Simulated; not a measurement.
Trial structure: HfCl4, start shape: square planar.

```xyz
5

Hf     0.0000     0.0000     0.0000
Cl     2.7178     0.0000     0.0000
Cl     0.0000     2.7178     0.0000
Cl    -2.7178     0.0000     0.0000
Cl     0.0000    -2.7178     0.0000
```
Charge 0, spin multiplicity 1.

Describe the outcome of relaxing it with PBE0/def2-TZVP with def2 ECPs, restricted.

After 5 energy evaluations the energy has fallen by 67.4 kcal/mol and the intended bonds are there, in a shape that is square planar. The end point (D4h): first-order saddle, 109i cm⁻¹. The lowest imaginary mode moves mainly Cl2, Cl3, Cl4, Cl5. The symmetry of the start probably held the run here.
Pushed off the saddle, the structure relaxes by a further 51.0 kcal/mol and now the bonds are those of the previous point, in a shape that is tetrahedral (now against before: Cl–Hf 2.32 against 2.37 Å; sorted bond angles differing by up to 71°). The end point (Td): minimum.

Final distances Hf1–Cl2 2.319 Å, Hf1–Cl3 2.319 Å, Hf1–Cl4 2.319 Å, Hf1–Cl5 2.319 Å; angles at Hf1 109, 109, 109, 109, 109, 109°.

Spin–orbit coupling is left out, which matters for heavy atoms. Bonds are judged by distance (1.2 times the sum of covalent radii, 1.32 for bridging hydrogen, 1.5 where pieces are held stiffly; atoms across a flat four-ring of two O, N, S or halogen bridges, and doubly bridged s-block atoms, are not joined).
